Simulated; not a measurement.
Lu I, configuration [Xe] 4f14 5d1 6s1.5 6p0.5 (fractional occupations, a model configuration).

Method: Dirac Kohn-Sham, Wu-Cohen GGA, spin-unpolarised, spherical densities, point nucleus; open shells fill j = l - 1/2 first; computed with a radial shooting solver on a logarithmic mesh with Libxc functionals.

Energy parts (hartree):
| part | energy |
|---|---|
| total | -14579.9532 |
| kinetic | 16255.7855 |
| electron-nucleus | -36262.2380 |
| Hartree | 5727.5235 |
| exchange-correlation | -301.0242 |

Orbitals (lengths in bohr, moments of r in powers of bohr; <r^-3> diverges for s and p1/2; r(max) is where P^2 peaks; r(90%) holds 90 % of the orbital's charge):
orbital  occ.  eigenvalue (hartree)       <r^4>  r(90%)  <r^-3>   r(max)  small-component weight
1s1/2       2             -2321.057   7.071e-07  0.0351       -  0.01213                7.12e-02
2s1/2       2             -394.8572   0.0001076   0.127       -  0.06949                1.60e-02
2p1/2       2             -376.8909  0.00006532   0.112       -  0.05192                1.61e-02
2p3/2       4             -335.8153  0.00009203   0.122   14150  0.05845                1.46e-02
3s1/2       2             -89.48593    0.004026   0.312       -   0.1960                5.22e-03
3p1/2       2             -81.53790    0.003581   0.304       -   0.1839                5.16e-03
3p3/2       4             -72.77764    0.004620   0.324    3144   0.1974                4.75e-03
3d3/2       4             -59.28090    0.003188   0.296   539.7   0.1552                4.63e-03
3d5/2       6             -57.36848    0.003447   0.302   465.5   0.1589                4.52e-03
4s1/2       2             -17.82105     0.09707   0.687       -   0.4465                1.69e-03
4p1/2       2             -14.58543      0.1077   0.706       -   0.4474                1.61e-03
4p3/2       4             -12.59033      0.1397   0.754   715.8   0.4762                1.45e-03
4d3/2       4              -7.27049      0.1889   0.814   106.1   0.4758                1.26e-03
4d5/2       6              -6.90636      0.2056   0.831   89.70   0.4850                1.22e-03
5s1/2       2              -2.25681       3.595    1.69       -    1.044                3.46e-04
5p1/2       2              -1.36306       6.160    1.94       -    1.134                2.73e-04
5p3/2       4              -1.10980       8.725    2.11   88.53    1.224                2.32e-04
4f5/2       6              -0.40143       1.447    1.23   14.30   0.4657                7.76e-04
4f7/2       8              -0.34546       1.672    1.26   13.58   0.4711                7.55e-04
6s1/2     1.5              -0.18391       348.5    5.33       -    3.046                3.53e-05
5d3/2       1              -0.08706       218.0    4.63   3.779    1.795                6.89e-05
5d5/2       0              -0.07490       278.5    4.91   2.951    1.869                6.19e-05
6p1/2     0.5              -0.06697        1362    7.48       -    3.991                1.82e-05
6p3/2       0              -0.05392        1976    8.22   4.578    4.321                1.54e-05

The highest occupied level is 6p1/2 at -1.822 eV. The configuration is held as typed, so some empty levels lie below it. The density falls to 0.001 e/bohr^3 at r = 5.12 bohr. Summed over all electrons, <r^2> = 78.57 bohr^2, which gives a Langevin (diamagnetic) susceptibility term of -62.2 x 10^-6 cm^3/mol.

The run behind this took 0.25 s (wall time) on one thread (processor not recorded).
